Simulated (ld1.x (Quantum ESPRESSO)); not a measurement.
How hard is this Ra TM potential?

- Element: radium (Ra)
- Generator: ld1.x (Quantum ESPRESSO) 7.5
- Type: norm-conserving Troullier–Martins (Kleinman–Bylander form)
- Functional: PBEsol
- Relativity: scalar-relativistic
- Frozen core: [Xe] 4f14 5d10 6s2
- Valence charge: 8
- Reference configuration: 6p6 6d0 7s0 7p0 (charge +2)
- Partial waves: 7s (bound, empty): rc 3.40 bohr; 6p (bound): rc 1.95 bohr; 6d (bound, empty): rc 2.75 bohr
- Local potential: all-electron potential smoothed inside 1.80 bohr (lloc = -1)
- Core correction: none

The pseudo-atom Hamiltonian at the reference potential is diagonalised in spherical Bessel functions j_l(qr) that vanish at 20 bohr, with q² up to the cutoff. All-electron valence levels (Ry): 7s -0.9166, 6p -2.1094, 7p -0.6246, 6d -0.8538.

Q: How do the lowest levels (Ry) of each channel move with the cutoff, and are there ghosts?

A:

```
cutoff (Ry)     s #1     s #2     s #3     p #1     p #2     d #1     d #2     f #1     f #2  Σ f·Δε (mRy)
          8  -7.9145  -0.9162  -0.3923  -2.0682  -0.6293  -0.8533  -0.3401  -0.3436  -0.1933         247.1
         12  -8.8561  -0.9163  -0.4063  -2.0829  -0.6297  -0.8535  -0.3402  -0.3571  -0.1999         159.1
         21  -9.4643  -0.9344  -0.9165  -2.1070  -0.6306  -0.8538  -0.3402  -0.3712  -0.2063          14.4
         30  -9.5574  -1.1351  -0.9166  -2.1079  -0.6315  -0.8538  -0.3403  -0.3748  -0.2079           8.9
         45  -9.5756  -1.2078  -0.9166  -2.1093  -0.6332  -0.8538  -0.3403  -0.3755  -0.2081           0.6
         55  -9.5764  -1.2114  -0.9166  -2.1093  -0.6333  -0.8538  -0.3403  -0.3755  -0.2082           0.4
        400  -9.5764  -1.2120  -0.9166  -2.1094  -0.6333  -0.8538  -0.3403  -0.3755  -0.2082           0.0
```

Result: ghost states, extra bound levels that the all-electron valence spectrum of the same l lacks: s at -130.3 eV, s at -16.5 eV (a true bound ghost makes a file unfit for plane-wave use); 10 mRy is reached at 25 Ry and 1 mRy at 45 Ry.

6 of 7 tests not solved or not reliable.

Timing: the calculation behind this took 4.8 s of wall time on one thread (processor not recorded).
